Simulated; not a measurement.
Geometry optimisation, DFT PBE-D3(BJ), scalar-relativistic, plane waves, PAW.

Input:

```yaml
accuracy: low
crystal:
  lattice:
    - [7.53, 0.0, 0.0]
    - [-3.765, 6.521171, 0.0]
    - [0.0, 0.0, 13.0]
  atoms:
    - { symbol: B, position: [0.0, 0.0, 0.0769231] }
    - { symbol: "N", position: [0.2222222, 0.1111111, 0.0769231] }
    - { symbol: B, position: [0.0, 0.3333333, 0.0769231] }
    - { symbol: "N", position: [0.2222222, 0.4444444, 0.0769231] }
    - { symbol: B, position: [0.0, 0.6666667, 0.0769231] }
    - { symbol: "N", position: [0.2222222, 0.7777778, 0.0769231] }
    - { symbol: B, position: [0.3333333, 0.0, 0.0769231] }
    - { symbol: "N", position: [0.5555556, 0.1111111, 0.0769231] }
    - { symbol: B, position: [0.3333333, 0.3333333, 0.0769231] }
    - { symbol: "N", position: [0.5555556, 0.4444444, 0.0769231] }
    - { symbol: B, position: [0.3333333, 0.6666667, 0.0769231] }
    - { symbol: "N", position: [0.5555556, 0.7777778, 0.0769231] }
    - { symbol: B, position: [0.6666667, 0.0, 0.0769231] }
    - { symbol: "N", position: [0.8888889, 0.1111111, 0.0769231] }
    - { symbol: B, position: [0.6666667, 0.3333333, 0.0769231] }
    - { symbol: "N", position: [0.8888889, 0.4444444, 0.0769231] }
    - { symbol: B, position: [0.6666667, 0.6666667, 0.0769231] }
    - { symbol: "N", position: [0.8888889, 0.7777778, 0.0769231] }
    - { symbol: "N", position: [0.9262516, 0.30046, 0.1938462] }
    - { symbol: H, position: [0.964519, 0.4399483, 0.2230769] }
    - { symbol: H, position: [0.7873641, 0.1993963, 0.2230769] }
    - { symbol: H, position: [1.0268716, 0.2620354, 0.2230769] }
basis:
  ecutwfc: 420.0
kpoints:
  mp_grid: { grid: [2, 2, 1] }
hamiltonian:
  xc: pbe
  dispersion: d3bj
  pseudopotentials: { kind: paw, paw: { folder: soft_1 } }
scf:
  occupations: { method: fermi_dirac, width: 0.02 }
  lower_state_search: "off"
relax:
  f_tol: 0.08
  max_steps: 25
  adjacent_minimum: "off"
output:
  write_density: true
  write_potential: true
  elf: true
  volumetric_format: npy
```

Launched with:

```bash
$ dft run input.yaml --threads 1 --pin off --max-ram 3072MiB --backend cpu --events-out ev --progress --plain --runs-dir out
```

Task: Where does it end, and by what steps?

Result: The run converged. The force dipped under the threshold on the way, but the program's further checks kept it going. Limits of this set-up: slab without dipole correction, low accuracy level. After 20 steps the energy has fallen by 3.714 eV; H21 moved furthest, 1.98 Å. Parted: B3–N19 (1.59 → 3.15 Å).

```json
{"step": "0", "energy less start (eV)": "0.0000", "largest force component (eV/Å)": "7.330", "accepted": "yes"}
{"step": "1", "energy less start (eV)": "-2.6307", "largest force component (eV/Å)": "2.711", "accepted": "yes"}
{"step": "2", "energy less start (eV)": "-3.2106", "largest force component (eV/Å)": "0.937", "accepted": "yes"}
{"step": "3", "energy less start (eV)": "-3.3934", "largest force component (eV/Å)": "0.235", "accepted": "yes"}
{"step": "4", "energy less start (eV)": "-3.4259", "largest force component (eV/Å)": "0.465", "accepted": "yes"}
{"step": "5", "energy less start (eV)": "-3.4914", "largest force component (eV/Å)": "0.155", "accepted": "yes"}
{"step": "6", "energy less start (eV)": "-3.5317", "largest force component (eV/Å)": "0.495", "accepted": "yes"}
{"step": "7", "energy less start (eV)": "-3.5938", "largest force component (eV/Å)": "0.697", "accepted": "yes"}
{"step": "8", "energy less start (eV)": "-3.6381", "largest force component (eV/Å)": "0.598", "accepted": "yes"}
{"step": "9", "energy less start (eV)": "-3.6907", "largest force component (eV/Å)": "0.270", "accepted": "yes"}
{"step": "10", "energy less start (eV)": "-3.6137", "largest force component (eV/Å)": "0.543", "accepted": "no"}
{"step": "11", "energy less start (eV)": "-3.7011", "largest force component (eV/Å)": "0.124", "accepted": "yes"}
{"step": "12", "energy less start (eV)": "-3.7031", "largest force component (eV/Å)": "0.018", "accepted": "yes"}
{"step": "13", "energy less start (eV)": "-3.7027", "largest force component (eV/Å)": "0.247", "accepted": "no"}
{"step": "14", "energy less start (eV)": "-3.7040", "largest force component (eV/Å)": "0.018", "accepted": "yes"}
{"step": "15", "energy less start (eV)": "-3.7048", "largest force component (eV/Å)": "0.077", "accepted": "yes"}
{"step": "16", "energy less start (eV)": "-3.7051", "largest force component (eV/Å)": "0.206", "accepted": "yes"}
{"step": "17", "energy less start (eV)": "-3.7080", "largest force component (eV/Å)": "0.131", "accepted": "yes"}
{"step": "18", "energy less start (eV)": "-3.7108", "largest force component (eV/Å)": "0.147", "accepted": "yes"}
{"step": "19", "energy less start (eV)": "-3.7076", "largest force component (eV/Å)": "0.544", "accepted": "no"}
{"step": "20", "energy less start (eV)": "-3.7137", "largest force component (eV/Å)": "0.030", "accepted": "yes"}
```

```xyz
22
Lattice="7.5300 0.0000 0.0000 -3.7650 6.5212 0.0000 0.0000 0.0000 13.0000" Properties=species:S:1:pos:R:3
B -0.103 -0.072 0.707
N 1.153 0.652 0.720
B -1.358 2.099 0.719
N -0.102 2.826 0.718
B -2.612 4.273 0.710
N -1.356 4.999 0.723
B 2.409 -0.072 0.720
N 3.664 0.652 0.715
B 1.153 2.102 0.718
N 2.409 2.826 0.717
B -0.101 4.274 0.716
N 1.154 5.000 0.715
B 4.920 -0.071 0.708
N 6.174 0.651 0.689
B 3.665 2.101 0.712
N 4.918 2.827 0.699
B 2.409 4.275 0.713
N 3.664 5.000 0.710
N 6.192 2.146 3.864
H 6.239 3.159 3.731
H 5.628 1.992 4.703
H 7.141 1.845 4.095
```

Whether the end is a true minimum wasn't checked by a vibrational analysis.

Time of the run: 2.3 min on 1 thread of Intel(R) Xeon(R) CPU @ 2.60GHz (Ice Lake), with other jobs on the host, peak memory 0.79 GiB.
